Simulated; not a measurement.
Program: an electronic-structure code. Geometries: PBE0-D4/def2-TZVP. ΔE: electronic, gas phase. CCSD(T)/CBS is the MP2 limit (def2-TZVPP, def2-QZVPP) plus CCSD(T) − MP2 in def2-TZVPP, frozen cores. This one scheme is used for every species. DFT in def2-TZVPP. B3LYP here is the variant with VWN-RPA as its local correlation; programs differ in this. For Ge outer-core shells are correlated without core-valence functions, which leaves a few kJ/mol of doubt a bond. Scalar relativity is left out up to krypton. One conformer a species, not always the lowest.

Reaction (ligand exchange at the Si–C bond): `NC#C[SiH3]` + `[OH][GeH]([F])[SH]` → `[OH][GeH]([F])[S][SiH3]` + `C#CN`

```
                  species  B3LYP-D4 energy (Eh)
             `NC#C[SiH3]`            -423.49960
     `[OH][GeH]([F])[SH]`           -2652.32868
`[OH][GeH]([F])[S][SiH3]`           -2943.08280
                   `C#CN`            -132.75086
```

Work out ΔE.

ΔE = (-2943.08280) + (-132.75086) − (-423.49960) − (-2652.32868) = -0.00538 Eh = -14.1 kJ/mol. CCSD(T)/CBS gives -18.6 kJ/mol.

Largest T1 diagnostic among the species: 0.013.

In def2-TZVPP, CCSD(T) changes the Hartree–Fock value by −4.9 kJ/mol (the triples alone add −0.6 kJ/mol) and MP2 changes it by −6.8 kJ/mol. The D4 term adds −7.7 kJ/mol with B3LYP and −4.1 kJ/mol with PBE0; it sums over pairs of atoms, weighted by their polarisabilities, and B3LYP, whose exchange is more repulsive, gets the larger term.

Wall times of runs on species here (6 to 10 atoms): PBE0-D4/def2-TZVPP single point (4 runs), 0.6 to 4.9 s each on 2 to 4 threads; PBE0-D4/def2-TZVP relaxation (4 runs), 4.1 to 79 s each on 2 to 4 threads; CCSD(T)/def2-TZVPP single point (4 runs), 3.3 s to 5.7 min each on 2 to 4 threads; CCSD(T)/def2-QZVPP single point, 2.9 min on 2 threads. The processor was Arm Neoverse V1 (where recorded). Some hosts were shared, so the times are rough. The program was a development build.
